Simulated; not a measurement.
Series GeH2MeX: PBE-D4/def2-TZVP single points on relaxed structures, gas phase. Core potentials for I, no spin–orbit coupling. Binding counts from free atoms in the multiplicity of their measured ground term, without zero-point energy. A dash marks a value that wasn't run or was left out as unsound. The structures are stationary points that may keep the symmetry of their start. Remarks come from the PBE and PBE0 runs and from stability tests at other levels; not every state was tested. HOMO above LUMO (over both spins in singlets and doublets, within one spin in higher multiplets; at PBE or PBE0), or a gap under 0.15 eV within one spin, warns that the state may not be the lowest or that an electron is smeared out.

Q: Estimate the order by vertical IE (eV), lowest first.
A. GeH2Me(OMe) (C2H8GeO) (singlet)
B. GeH2MeCl (CH5ClGe) (singlet)
C. GeH2MeI (CH5GeI) (singlet)
D. GeH2MePh (C7H10Ge) (singlet)
E. GeH2MeBr (CH5BrGe) (singlet)
F. GeH2Me(NHMe) (C2H9GeN) (singlet)
G. GeH2Me(NMeEt) (C4H13GeN) (singlet)
H. GeH2Me(vinyl) (C3H8Ge) (singlet)
I. GeH2Me(OiPr) (C4H12GeO) (singlet)

A: G (7.67), F (8.41), D (8.79), I (9.07), C (9.35), A (9.44), H (9.53), E (9.97), B (10.34).

In full:

```csv
species,atoms,state,geometry,HOMO (eV),LUMO (eV),gap (eV),vertical IE (eV),vertical triplet (eV),binding per atom (eV),point group (within 0.1 Å),remarks
GeH2MeCl (CH5ClGe),8,singlet,B3LYP-D4/def2-TZVP,-7.12,-0.90,6.22,10.34,–,3.31,–,"gap within one spin near zero at PBE or PBE0 (+1 doublet), gap within one spin near zero at PBE or PBE0 (triplet), HOMO above LUMO (triplet)"
GeH2MeBr (CH5BrGe),8,singlet,PBE0-D4/def2-SVP,-6.79,-1.17,5.62,9.97,–,3.25,–,"gap within one spin near zero at PBE or PBE0 (+1 doublet), gap within one spin near zero at PBE or PBE0 (triplet), HOMO above LUMO (triplet)"
GeH2MeI (CH5GeI),8,singlet,PBE0-D4/def2-SVP,-6.28,-1.61,4.66,9.35,4.79,3.18,Cs,"gap within one spin near zero at PBE or PBE0 (+1 doublet), gap within one spin near zero at PBE or PBE0 (triplet)"
GeH2MeF (CH5FGe),8,singlet,r2SCAN-D4/def2-TZVP,-7.65,-0.50,7.15,–,–,3.47,–,"gap within one spin near zero at PBE or PBE0 (+1 doublet), HOMO above LUMO (+1 doublet), gap within one spin near zero at PBE or PBE0 (triplet), HOMO above LUMO (triplet)"
GeH2Me(vinyl) (C3H8Ge),12,singlet,r2SCAN-D4/def2-SVP,-6.60,-1.28,5.33,9.53,4.29,3.81,–,–
GeH2Me(OMe) (C2H8GeO),12,singlet,PBE-D4/def2-SVP,-6.02,-0.22,5.79,9.44,5.92,3.65,Cs,–
GeH2Me(NHMe) (C2H9GeN),13,singlet,PBE0-D4/def2-SVP,-5.07,0.11,5.18,8.41,5.21,3.59,–,–
GeH2Me(OiPr) (C4H12GeO),18,singlet,PBE0-D4/def2-SVP,-5.98,-0.10,5.88,9.07,6.04,3.90,–,–
GeH2MePh (C7H10Ge),18,singlet,PBE0-D4/def2-SVP,-6.26,-1.39,4.86,8.79,4.24,4.57,–,–
GeH2Me(NMeEt) (C4H13GeN),19,singlet,B3LYP-D4/def2-SVP,-4.67,0.25,4.92,7.67,5.13,3.81,–,–
```

The gap (eV) runs from 4.66 (GeH2MeI) to 7.15 (GeH2MeF). The vertical IE (eV) runs from 7.67 (GeH2Me(NMeEt)) to 10.34 (GeH2MeCl). The vertical triplet (eV) runs from 4.24 (GeH2MePh) to 6.04 (GeH2Me(OiPr)).

Time and hardware: 46 of the runs behind this (inputs of 8 to 19 atoms) took 1 to 42 s of wall time each (median 6.3 s), on 2 to 4 threads of various AMD EPYC, Arm Neoverse and Intel Xeon processors, plus one NVIDIA H100 GPU for 5 of the runs. For example: PBE0-D4/def2-TZVP single point (10 runs, 8 to 19 atoms), 1.8 to 11 s each on 2 to 4 threads, plus one NVIDIA H100 GPU for one of the runs; PBE-D4/def2-TZVP single point (26 runs, 8 to 19 atoms), 1 to 13 s each on 2 to 4 threads, plus one NVIDIA H100 GPU for 3 of the runs; r2SCAN-D4/def2-TZVP relaxation (8 atoms), 9.5 s on 4 threads; PBE0-D4/def2-SVP relaxation (5 runs, 8 to 18 atoms), 6.5 to 42 s each on 2 to 4 threads, plus one NVIDIA H100 GPU for one of the runs; B3LYP-D4/def2-TZVP relaxation (8 atoms), 21 s on 4 threads; r2SCAN-D4/def2-SVP relaxation (12 atoms), 29 s on 4 threads. Each time covers all that its run computed. The hosts and some GPUs were shared, and the program was a development build.
